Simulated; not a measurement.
Results of a calculation; reference values are marked as such.
All-electron atom: Rb3+ in [Ar] 3d10 4s1.75 4p4 5s0.25 (fractional occupations, a model configuration).

Code: a radial shooting solver on a logarithmic mesh with Libxc functionals. Model: Dirac Kohn-Sham, RPBE, spin-unpolarised, spherical densities, point nucleus; open shells fill j = l - 1/2 first.

Energy parts (eV):
total: -81054.442
kinetic: 83369.142
electron-nucleus: -194466.064
Hartree: 32761.380
exchange-correlation: -2718.900

Orbitals (lengths in bohr, moments of r in powers of bohr; <r^-3> diverges for s and p1/2; r(max) is where P^2 peaks; r(90%) holds 90 % of the orbital's charge):
| orbital | occ. | eigenvalue (eV) | <r^-3> | r(90%) | <r> | r(max) |
|---|---|---|---|---|---|---|
| 1s1/2 | 2 | -15067.83 | - | 0.0721 | 0.04029 | 0.02628 |
| 2s1/2 | 2 | -2045.420 | - | 0.275 | 0.1775 | 0.1496 |
| 2p1/2 | 2 | -1858.389 | - | 0.249 | 0.1523 | 0.1173 |
| 2p3/2 | 4 | -1797.603 | 1566 | 0.255 | 0.1563 | 0.1207 |
| 3s1/2 | 2 | -335.5786 | - | 0.757 | 0.5099 | 0.4509 |
| 3p1/2 | 2 | -268.5697 | - | 0.778 | 0.5110 | 0.4405 |
| 3p3/2 | 4 | -259.4269 | 237.9 | 0.793 | 0.5214 | 0.4494 |
| 3d3/2 | 4 | -142.3094 | 31.85 | 0.848 | 0.5212 | 0.3915 |
| 3d5/2 | 6 | -140.7526 | 30.69 | 0.854 | 0.5249 | 0.3942 |
| 4s1/2 | 1.75 | -65.4375 | - | 2.02 | 1.385 | 1.236 |
| 4p1/2 | 2 | -48.7593 | - | 2.28 | 1.544 | 1.351 |
| 4p3/2 | 2 | -47.6663 | 28.63 | 2.31 | 1.570 | 1.375 |
| 5s1/2 | 0.25 | -21.9864 | - | 4.64 | 3.270 | 3.056 |

The highest occupied level is 5s1/2 at -21.986 eV. Summed over all electrons, <r^2> = 23.91 bohr^2, which gives a Langevin (diamagnetic) susceptibility term of -18.9 x 10^-6 cm^3/mol. The density falls to 0.001 e/bohr^3 at r = 3.48 bohr.

Run on one thread of a shared host, so times are rough (Arm Neoverse V2): 0.11 s of CPU time, 0.11 s wall, 14 iterations on 2501 mesh points.
